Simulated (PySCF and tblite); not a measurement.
Results of a calculation; reference values are marked as such.
C₆H₅F₃O, numbered as in [F:1][CH2:2][c:3]1[cH:4][o:5][cH:6][c:7]1[CH:8]([F:9])[F:10]. Free energies: B3LYP-D3(BJ)/def2-SVP (IEF-PCM, methanol) on GFN2-xTB structures plus GFN2-xTB thermal terms, symmetry and mirror images included. Conformers within 2.5 kcal/mol (GFN2-xTB free energy) were kept, 4 at most. GIAO shieldings: wB97X-D/pcSseg-1 (IEF-PCM, methanol). Shifts are against TMS (¹H), TMS (¹³C) at the same level. (PySCF 2.14, tblite 0.8.)

Torsions listed: F1–C2–C3–C4, C3–C7–C8–F9. Of a mirror pair one member is shown.

| conformer | shape | point group | mirror pair | ΔE(DFT) | Δ(G−E) at 350 K | δ C4 (ppm) |
| --- | --- | --- | --- | --- | --- | --- |
| 1 | -120°, 73° | C1 | yes | 0.00 | 0.00 | 151.3 |
| 2 | 0°, -58° | Cs | no | 0.15 | -0.04 | 146.4 |

Energies in kcal/mol; the thermal term leaves out symmetry numbers and mirror images.

Q: Work out the weights at 350 K and the ¹³C shift of C4 under fast exchange.

A: RT = 0.696 kcal/mol. Each conformer gets RT ln(σ/g), with σ the rotational symmetry number and g = 2 for a mirror pair: 1: σ = 1, g = 2, G = 0.00 + 0.00 − 0.48 = -0.48, 0.00 above the lowest, exp(−ΔG/RT) = 1.000; 2: σ = 1, g = 1, G = 0.15 − 0.04 + 0.00 = 0.11, 0.59 above the lowest, exp(−ΔG/RT) = 0.428. The sum is 1.428, so the weights are 70.0, 30.0 %. The averaged shift is 149.8 ppm. At 298.15 K it is 149.9 ppm. At 298.15 K the leading conformer alone gives 151.3 ppm and bare DFT energies give 149.2 ppm.

The minima are those of GFN2-xTB; planar forms about aryl–S or allylic bonds may be saddles in DFT.


Conformer gaps in def2-SVP on xTB geometries can be 2 kcal/mol too large for S=O, P=O and other polar bonds.

Run time: the calculation behind this (15 atoms in its input) took 96 s of wall time on one thread of Arm Neoverse V1. The host was shared with other jobs.
